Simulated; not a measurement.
**Molecular dynamics of C2H2BO, charge +1**

input.yaml

```yaml
crystal:
  periodic: [false, false, false]
  atoms:
    - { symbol: C, position_ang: [1.000804, 1.195712, -1.107339] }
    - { symbol: C, position_ang: [0.370992, 0.446206, -0.414552] }
    - { symbol: B, position_ang: [-0.389972, -0.462227, 0.426794] }
    - { symbol: O, position_ang: [-1.029375, -1.22473, 1.133302] }
    - { symbol: H, position_ang: [1.564754, 1.866607, -1.727363] }
    - { symbol: H, position_ang: [-1.517203, -1.821548, 1.689168] }
total_charge: 1
basis:
  gaussian: { orbitals: def2-SVP }
hamiltonian:
  xc: hf
md:
  timestep: 3.0
  n_steps: 40
  ensemble: nvt_nose_hoover
  temperature: 300.0
  initial_velocities: maxwell_boltzmann
  seed: 649834
scf:
  lower_state_search: "off"
```

Launched with:

```bash
$ dft run input.yaml --threads 1 --pin off --max-ram 2048MiB --backend cpu --events-out ev --progress --plain --runs-dir out
```

It starts from a relaxed structure.

Output, in part (step lines, the closing report, with atoms numbered from 0):

```
md step     0: t =     0.00 fs  T =   300.0 K  F+E_penalty+E_count = -4789.82923241 eV  E_kin = 0.155112 eV  conserved = -4789.67412041 eV  (19 SCF iters)
md step     1: t =     3.00 fs  T =   279.3 K  F+E_penalty+E_count = -4789.72174691 eV  E_kin = 0.144414 eV  conserved = -4789.57733504 eV  (22 SCF iters)
md step     2: t =     6.00 fs  T =   192.0 K  F+E_penalty+E_count = -4789.23746630 eV  E_kin = 0.099291 eV  conserved = -4789.13819805 eV  (29 SCF iters)
md step     3: t =     9.00 fs  T =  1918.8 K  F+E_penalty+E_count = -4788.38432796 eV  E_kin = 0.992095 eV  conserved = -4787.39146344 eV  (26 SCF iters)
md step     4: t =    12.00 fs  T =  9382.1 K  F+E_penalty+E_count = -4784.45516541 eV  E_kin = 4.850920 eV  conserved = -4779.54485833 eV  (35 SCF iters)
md step     5: t =    15.00 fs  T =  5209.3 K  F+E_penalty+E_count = -4782.86665493 eV  E_kin = 2.693425 eV  conserved = -4779.89698758 eV  (33 SCF iters)
md step     6: t =    18.00 fs  T =  3563.8 K  F+E_penalty+E_count = -4781.93959858 eV  E_kin = 1.842651 eV  conserved = -4779.61705256 eV  (34 SCF iters)
md step     7: t =    21.00 fs  T =  2781.7 K  F+E_penalty+E_count = -4781.82945763 eV  E_kin = 1.438258 eV  conserved = -4779.73532931 eV  (34 SCF iters)
md step     8: t =    24.00 fs  T =  2354.8 K  F+E_penalty+E_count = -4781.39511116 eV  E_kin = 1.217511 eV  conserved = -4779.36880383 eV  (38 SCF iters)
md step     9: t =    27.00 fs  T =  2312.2 K  F+E_penalty+E_count = -4781.90237005 eV  E_kin = 1.195502 eV  conserved = -4779.75834832 eV  (44 SCF iters)
md step    10: t =    30.00 fs  T =  4234.7 K  F+E_penalty+E_count = -4780.77679908 eV  E_kin = 2.189518 eV  conserved = -4777.44563103 eV  (41 SCF iters)
md step    11: t =    33.00 fs  T =  8920.5 K  F+E_penalty+E_count = -4775.57745301 eV  E_kin = 4.612249 eV  conserved = -4769.40926687 eV  (47 SCF iters)
md step    12: t =    36.00 fs  T =  4464.7 K  F+E_penalty+E_count = -4774.43428801 eV  E_kin = 2.308447 eV  conserved = -4770.10235898 eV  (81 SCF iters)
md step    13: t =    39.00 fs  T =  1608.4 K  F+E_penalty+E_count = -4773.03949431 eV  E_kin = 0.831585 eV  conserved = -4769.97941387 eV  (85 SCF iters)
md step    14: t =    42.00 fs  T =  1749.2 K  F+E_penalty+E_count = -4773.19289643 eV  E_kin = 0.904403 eV  conserved = -4769.96404709 eV  (74 SCF iters)
md step    15: t =    45.00 fs  T =  3331.8 K  F+E_penalty+E_count = -4774.33143689 eV  E_kin = 1.722657 eV  conserved = -4770.15719589 eV  (73 SCF iters)
md step    16: t =    48.00 fs  T =  6086.2 K  F+E_penalty+E_count = -4775.48548809 eV  E_kin = 3.146822 eV  conserved = -4769.64817542 eV  (56 SCF iters)
md step    17: t =    51.00 fs  T = 10903.8 K  F+E_penalty+E_count = -4781.03020212 eV  E_kin = 5.637693 eV  conserved = -4772.17931949 eV  (99 SCF iters)
md step    18: t =    54.00 fs  T = 160218.1 K  F+E_penalty+E_count = -4327.27190287 eV  E_kin = 82.839157 eV  conserved = 352076.91152297 eV  (196 SCF iters)
md step    19: t =    57.00 fs  T = 57493.3 K  F+E_penalty+E_count = -4763.65254552 eV  E_kin = 29.726334 eV  conserved = 712358.16466253 eV  (130 SCF iters)
md step    20: t =    60.00 fs  T =    74.7 K  F+E_penalty+E_count = -4763.68161030 eV  E_kin = 0.038601 eV  conserved = 712358.16005294 eV  (52 SCF iters)
md step    21: t =    63.00 fs  T =     5.1 K  F+E_penalty+E_count = -4763.70022273 eV  E_kin = 0.002636 eV  conserved = 712358.15888918 eV  (50 SCF iters)
md step    22: t =    66.00 fs  T =     5.5 K  F+E_penalty+E_count = -4763.71629954 eV  E_kin = 0.002837 eV  conserved = 712358.15817175 eV  (50 SCF iters)
md step    23: t =    69.00 fs  T =     6.0 K  F+E_penalty+E_count = -4763.73023712 eV  E_kin = 0.003110 eV  conserved = 712358.15751070 eV  (64 SCF iters)
md step    24: t =    72.00 fs  T =     5.8 K  F+E_penalty+E_count = -4763.74158438 eV  E_kin = 0.003022 eV  conserved = 712358.15695363 eV  (65 SCF iters)
md step    25: t =    75.00 fs  T =     5.2 K  F+E_penalty+E_count = -4763.75030424 eV  E_kin = 0.002674 eV  conserved = 712358.15651050 eV  (57 SCF iters)
md step    26: t =    78.00 fs  T =     4.2 K  F+E_penalty+E_count = -4763.75662493 eV  E_kin = 0.002185 eV  conserved = 712358.15617926 eV  (48 SCF iters)
md step    27: t =    81.00 fs  T =     3.2 K  F+E_penalty+E_count = -4763.76094157 eV  E_kin = 0.001660 eV  conserved = 712358.15594811 eV  (48 SCF iters)
md step    28: t =    84.00 fs  T =     2.3 K  F+E_penalty+E_count = -4763.76371939 eV  E_kin = 0.001179 eV  conserved = 712358.15579784 eV  (48 SCF iters)
md step    29: t =    87.00 fs  T =     1.5 K  F+E_penalty+E_count = -4763.76540725 eV  E_kin = 0.000787 eV  conserved = 712358.15570723 eV  (48 SCF iters)
md step    30: t =    90.00 fs  T =     1.0 K  F+E_penalty+E_count = -4763.76638323 eV  E_kin = 0.000498 eV  conserved = 712358.15565699 eV  (48 SCF iters)
md step    31: t =    93.00 fs  T =     0.6 K  F+E_penalty+E_count = -4763.76693230 eV  E_kin = 0.000305 eV  conserved = 712358.15563149 eV  (47 SCF iters)
md step    32: t =    96.00 fs  T =     0.4 K  F+E_penalty+E_count = -4763.76724793 eV  E_kin = 0.000188 eV  conserved = 712358.15561978 eV  (47 SCF iters)
md step    33: t =    99.00 fs  T =     0.2 K  F+E_penalty+E_count = -4763.76744875 eV  E_kin = 0.000125 eV  conserved = 712358.15561497 eV  (47 SCF iters)
md step    34: t =   102.00 fs  T =     0.2 K  F+E_penalty+E_count = -4763.76760004 eV  E_kin = 0.000095 eV  conserved = 712358.15561315 eV  (47 SCF iters)
md step    35: t =   105.00 fs  T =     0.2 K  F+E_penalty+E_count = -4763.76773349 eV  E_kin = 0.000083 eV  conserved = 712358.15561246 eV  (46 SCF iters)
md step    36: t =   108.00 fs  T =     0.2 K  F+E_penalty+E_count = -4763.76786223 eV  E_kin = 0.000081 eV  conserved = 712358.15561207 eV  (46 SCF iters)
md step    37: t =   111.00 fs  T =     0.2 K  F+E_penalty+E_count = -4763.76799048 eV  E_kin = 0.000082 eV  conserved = 712358.15561170 eV  (46 SCF iters)
md step    38: t =   114.00 fs  T =     0.2 K  F+E_penalty+E_count = -4763.76811892 eV  E_kin = 0.000085 eV  conserved = 712358.15561134 eV  (46 SCF iters)
md step    39: t =   117.00 fs  T =     0.2 K  F+E_penalty+E_count = -4763.76824731 eV  E_kin = 0.000087 eV  conserved = 712358.15561097 eV  (46 SCF iters)
md step    40: t =   120.00 fs  T =     0.2 K  F+E_penalty+E_count = -4763.76837536 eV  E_kin = 0.000090 eV  conserved = 712358.15561065 eV  (46 SCF iters)
Total energy: -4763.76837536 eV, -175.0652587964 hartree
Atom 0 at   -16.359661    -7.349435     3.605216 Å, force     0.000289     0.000044     0.000022 eV/Å
Atom 1 at     0.516579     0.499986    -0.508397 Å, force    -0.013899    -0.001559    -0.009881 eV/Å
Atom 2 at    -0.416470    -0.429516     0.384830 Å, force     0.028238    -0.008520     0.034011 eV/Å
Atom 3 at    -1.085430    -1.119440     1.064442 Å, force    -0.022766    -0.008591    -0.007404 eV/Å
Atom 4 at   209.430210   105.385833   -59.091668 Å, force    -0.000042    -0.000022     0.000013 eV/Å
Atom 5 at    -3.081912    -6.182370     5.561410 Å, force     0.008180     0.018648    -0.016760 eV/Å
Dipole moment:    69.328493    34.143444   -18.882335 e Å
```

The run went to its last step. The conserved energy changed by up to 1.2e+08 meV per atom, so the integration failed: the time step of 3 fs is too long for the fastest motions that this run met, and the later frames carry no physical meaning.

Parted: C1–C2 1.20 → 19.06 Å, C1–H5 1.07 → 260.04 Å, O4–H6 0.95 → 7.06 Å. It ends as C + CBO + H + H (total charge +1). Pairs count as bonded within 1.25 times the sum of covalent radii (0.12 Å more for H–H).

Last frame:

```xyz
6
Properties=species:S:1:pos:R:3
C -16.360 -7.349 3.605
C 0.517 0.500 -0.508
B -0.416 -0.429 0.385
O -1.085 -1.119 1.064
H 209.430 105.386 -59.092
H -3.082 -6.182 5.561
```

Run time: 18 s on 1 thread of Arm Neoverse V2, on a shared host, peak memory 0.11 GiB.
